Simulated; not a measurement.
Isomers of C$_{11}$H$_{12}$OOs⁺ (doublet), relaxed with r2SCAN-D4/def2-SVP; total energies from the program at RPA@PBE/def2-TZVP.

```csv
isomer,description,energy (Eh)
A,[OsCp(C5H4CH2OH)]+ (C11H12OOs⁺),-591.78104
B,[OsCp(C5H4OMe)]+ (C11H12OOs⁺),-591.77585
```

In the def2 sets Os takes a core potential; there is no spin–orbit coupling. Correlated methods freeze 12 core orbitals; core or outer-core shells of Os are correlated, in sets that lack core-valence functions.

Problem. Work out the relative energies (1 Eh = 2625.5 kJ/mol) and the Boltzmann populations at 1200 K from electronic energies alone (R = 8.314 J/mol/K).

Solution. ΔE: A 0.0, B 13.6 kJ/mol. RT = 9.98 kJ/mol. Factors exp(−ΔE/RT): A 1, B 0.256; sum 1.256. Populations: A 79.6 %, B 20.4 %. Zero-point energy, vibrational entropy and symmetry numbers are left out and can shift these; an error of 4 kJ/mol changes a ratio by a factor of 1.5. Over the other density-functional and correlated levels in def2 sets, the gap between A and B ranges from 3 to 25 kJ/mol.

Time and hardware: of two timed runs behind this (inputs of 25 atoms), the shorter needed 14 s of wall time and the longer 16 s, on one NVIDIA H100 GPU, with 2 threads of AMD EPYC 7R13. The hosts and some GPUs were shared, and the program was a development build.
